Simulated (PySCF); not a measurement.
A PySCF script (with the pyscf-properties extension) for the NMR shieldings of `Br[SiH2]C#CC1CC1`, C$_{5}$H$_{7}$BrSi, on a GFN2-xTB geometry:

```python
import basis_set_exchange as bse
import numpy as np
from pyscf import gto, dft
from pyscf.prop import nmr

atoms = """
Br    3.351799    0.559203    2.036155
Si    3.198844    0.152839   -0.157783
C     1.406543    0.001058   -0.509067
C     0.214460   -0.086778   -0.683497
C    -1.190252   -0.192562   -0.885210
C    -2.041706   -0.794562    0.205754
C    -2.113319    0.671638   -0.061546
H     3.795467    1.309916   -0.808914
H     3.914584   -1.096556   -0.371260
H    -1.471008   -0.393192   -1.913501
H    -1.543182   -1.122559    1.105466
H    -2.868703   -1.421115   -0.092726
H    -1.663741    1.340759    0.656641
H    -2.990462    1.071439   -0.547655
"""
names = dict.fromkeys(["Br", "Si", "C", "H"], "pcSseg-1")
basis = {el: gto.basis.parse(bse.get_basis(n, elements=[el], fmt="nwchem")) for el, n in names.items()}
mol = gto.M(atom=atoms, basis=basis, charge=0, verbose=0)
mf = dft.RKS(mol, xc="PBE0")
mf.grids.level = 2
mf.grids.alignment = dft.numint.BLKSIZE   # the property module wants whole blocks of grid points
mf.conv_tol = 1e-9
mf.kernel()

calc = nmr.RKS(mf)   # GIAO
C = mf.mo_coeff
Co = C[:, mf.mo_occ > 0]
resp = mf.gen_response(singlet=True, hermi=2)
def vind(x):   # induced exchange potential for any number of trial vectors
    d = np.einsum("pi,xij,qj->xpq", C, 2 * x.reshape(-1, C.shape[1], Co.shape[1]), Co, optimize=True)
    return np.einsum("xpq,pi,qj->xij", resp(d - d.transpose(0, 2, 1)), C, Co, optimize=True).ravel()
mo1, _ = nmr.rhf.solve_mo1(calc, with_cphf=vind)
sigma = calc.kernel(mo1)
for i, s in enumerate(sigma):   # ppm
    w = np.linalg.eigvalsh((s + s.T) / 2)
    print("%2d %-2s iso %8.1f  s11 %8.1f  s22 %8.1f  s33 %8.1f" % (i, mol.atom_pure_symbol(i), w.mean(), *w))
```

Question: What are the results?

Answer: 
```
 0 Br iso   2718.4  s11   2503.2  s22   2757.8  s33   2894.1
 1 Si iso    396.1  s11    373.7  s22    384.8  s33    429.8
 2 C  iso    110.0  s11     14.6  s22     41.6  s33    273.8
 3 C  iso     61.7  s11    -42.5  s22    -26.8  s33    254.3
 4 C  iso    183.7  s11    153.3  s22    167.4  s33    230.5
 5 C  iso    175.0  s11    144.1  s22    173.7  s33    207.2
 6 C  iso    175.0  s11    144.2  s22    173.7  s33    207.2
 7 H  iso     26.3  s11     21.8  s22     24.7  s33     32.5
 8 H  iso     26.3  s11     21.8  s22     24.7  s33     32.5
 9 H  iso     30.3  s11     22.5  s22     27.9  s33     40.4
10 H  iso     30.8  s11     25.1  s22     28.6  s33     38.8
11 H  iso     30.9  s11     25.2  s22     26.3  s33     41.0
12 H  iso     30.8  s11     25.1  s22     28.6  s33     38.8
13 H  iso     30.9  s11     25.2  s22     26.3  s33     41.1
```

These numbers come from an equivalent density-fitted implementation of the same equations, which agrees with the script to about 0.01 ppm for H and up to a few tenths of a ppm for heavy atoms, so last digits may differ.

Relativistic effects, spin–orbit coupling among them, are left out; they matter for Br and for the light atoms bonded to it.

Size and cost of the density-fitted run: 185 basis functions, 51 s wall time on 1 thread of an Arm Neoverse N1, shared host; peak memory 0.87 GiB.
